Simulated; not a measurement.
Pa, 91 electrons, occupied as [Rn] 5f2 6d1 7s2. All-electron calculation, Dirac Kohn-Sham, BLYP, spin-unpolarised, spherical densities, finite nucleus; open shells fill j = l - 1/2 first; Fermi nuclear charge, rms radius 5.6995 fm. Program: a radial shooting solver on a logarithmic mesh with Libxc functionals.

Normalised radial functions P(r) = r R(r) (large component), r in bohr:

```
   r/bohr * 6s1/2, o 7s1/2, + 5f5/2 (the largest magnitude, 0.982, reaches the edge; | marks zero, & curves that meet)
 0.002343                             +o *
 0.003227                             +o *
 0.004444                             +o *
  0.00612                             +o *
 0.008428                             +o *
  0.01161                             +o*
  0.01598                             &
  0.02201                          * o+
  0.03056                        *  o +
  0.04208                        *  o +
  0.05795                           *o|+
   0.0798                             |o+ *
   0.1099                             | o  + *
   0.1513                             |o *    +
   0.2084                      *    o |          +
    0.287                    *     o  |         +
   0.3984                             | o &
   0.5487                      +      |    o         *
   0.7556           +                 |o  *
    1.041      +   *            o     |
    1.433  *     +              o     |
    1.973           *  +              |  o
    2.718                    + *      |            o
    3.743                        +   *|              o
    5.195                           + *          o
    7.155                            +*    o
    9.853                             &o
    13.57                             &
```

6s1/2: eigenvalue -44.898 eV, 5 radial nodes at r = 0.0157, 0.0645, 0.166, 0.366, 0.799 bohr, <r> = 1.51 bohr, 90 % of the charge inside 2.15 bohr. 7s1/2: eigenvalue -3.953 eV, 6 radial nodes at r = 0.0157, 0.0645, 0.165, 0.363, 0.777, 1.80 bohr, <r> = 4.17 bohr, 90 % of the charge inside 6.12 bohr. 5f5/2: eigenvalue -2.156 eV, 1 radial node at r = 0.447 bohr, <r> = 1.61 bohr, 90 % of the charge inside 2.69 bohr.

Cost: the run behind this took 0.28 s (wall time) on one thread (processor not recorded).
